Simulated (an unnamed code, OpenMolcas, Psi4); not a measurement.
A small benchmark: atomisation enthalpy at 298 K

6 molecules with halogens; the atomisation enthalpy at 298 K in kJ/mol, computed less measured. Shapes, held fixed at every level: PBE0-D4/def2-TZVP. Flexible molecules stand in one conformer, not always the lowest. Thermal terms are harmonic and unscaled (PBE0-D4/def2-TZVP); the spin-orbit lowering of the free atoms is taken from their spectra. Programs: unnamed code, OpenMolcas 26.06, Psi4 1.11. A level may come from different programs for different species; with the same settings they agree closely. Measured values: Active Thermochemical Tables, CRC Handbook of Chemistry and Physics, NIST-JANAF tables.

Levels: A = BLYP/def2-SVP; B = wB97M-V/def2-TZVPP; C = PBE-QIDH/def2-SVP; D = B2PLYP/def2-TZVPP.

```
                           molecule  from tabulated heats     A    B     C    D
            SiH2Br2 (dibromosilane)                  1300   -75   -3   -46  -26
            CBrF3 (bromofluoroform)                  1719   +67   +4   -21  -33
     CHBr2Cl (chlorodibromomethane)                  1283   -49  -15   -45  -43
SClO2F (sulfuryl chloride fluoride)                  1533  -167   -3  -288  -55
     C2H3F3 (1,1,2-trifluoroethane)                  3057   -21  -55   -93  -97
           C3H5Cl (2-chloropropene)                  3383   -41   +4   -22  -40
```

Question: Sum up the errors.

Answer: 
```
             level                    kind  mean error  mean absolute error  worst case
     BLYP/def2-SVP                     GGA       -47.7                 70.0      SClO2F
wB97M-V/def2-TZVPP  range-separated hybrid       -11.3                 14.0      C2H3F3
 PBE-QIDH/def2-SVP           double hybrid       -85.8                 85.8      SClO2F
 B2PLYP/def2-TZVPP           double hybrid       -49.0                 49.0      C2H3F3
```

On this set wB97M-V/def2-TZVPP has the smallest mean absolute error and PBE-QIDH/def2-SVP the largest. Without SClO2F the largest would be that of BLYP/def2-SVP. BLYP/def2-SVP is too low in 5 of 6; wB97M-V/def2-TZVPP is too low in 4 of 6; PBE-QIDH/def2-SVP is too low in 6 of 6; B2PLYP/def2-TZVPP is too low in 6 of 6. The heats of C3H5Cl (2-chloropropene) come from older tables and can be uncertain by 10 kJ/mol or more. Heats of the atoms come from ATcT where it has them. The levels differ in basis as well as in method. The tabulated values of SiH2Br2, SClO2F, C2H3F3 are in doubt (older tables, estimates, or at odds with other calculations) and kept here. Over the 3 molecules whose values aren't doubted the mean absolute errors are A 52.3; B 7.7; C 29.3; D 38.7. Relativity is left out for Br. Outer-core shells of Br are correlated, in sets that cover them unevenly. The set is small.

Run times, for example: wB97M-V/def2-TZVPP single point in the unnamed code (6 runs, 5 to 9 atoms), 4.8 to 9.5 s each on 2 to 4 threads; PBE0-D4/def2-TZVP vibrational analysis in the unnamed code (6 runs, 5 to 9 atoms), 26 to 59 s each on 2 to 4 threads. Each time covers all that its run computed. Some hosts were shared, and the unnamed code was a development build.
